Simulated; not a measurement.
Consider the formal exchange of groups at a C–O bond: `CC(C)OBS` + `[OH][AlH][OH]` → `C[CH](C)[Al]([OH])[OH]` + `OBS`.

Isolated molecules relaxed with PBE0-D4/def2-TZVP; ΔE leaves out vibrations. CCSD(T)/CBS is the MP2 limit (def2-TZVPP, def2-QZVPP) plus CCSD(T) − MP2 in def2-TZVPP, frozen cores. This one scheme is used for every species. Functionals use def2-TZVPP. B3LYP here is the variant with VWN-RPA as its local correlation; programs differ in this. Each species was taken in one conformer, which may not be the lowest.

```tsv
level	ΔE (kJ/mol)	difference from CCSD(T)/CBS
PBE-D4	-40.1	-2.7
r2SCAN-D4	-36.8	0.6
ωB97X-V	-30.5	6.9
r2SCAN	-36.9	0.5
B3LYP	-31.9	5.5
MP2/def2-TZVPP	-40.0	-2.6
HF/def2-QZVPP	-19.0	18.4
SCS-MP2/def2-QZVPP	-35.5	1.9
MP2/CBS(def2)	-42.9	-5.5
CCSD/CBS(def2)	-36.7	0.7
CCSD(T)/CBS	-37.4	0
```

Largest T1 diagnostic among the species: 0.013.

In def2-TZVPP, CCSD(T) changes the Hartree–Fock value by −15.0 kJ/mol (the triples alone add −0.7 kJ/mol) and MP2 changes it by −20.5 kJ/mol.

CCSD(T)/CBS has its own doubt, a few kJ/mol and more with outer-core shells, so smaller differences from it don't rank the levels.

Wall-clock times of runs on species here: PBE0-D4/def2-TZVP relaxation (4 runs), 2.6 to 61 s each. They ran on 2 to 4 threads of AMD EPYC 7R13 or Intel Xeon 6975P-C (where recorded), plus one NVIDIA H100 GPU for 2 of the runs. Some shared hosts and GPUs; development build.
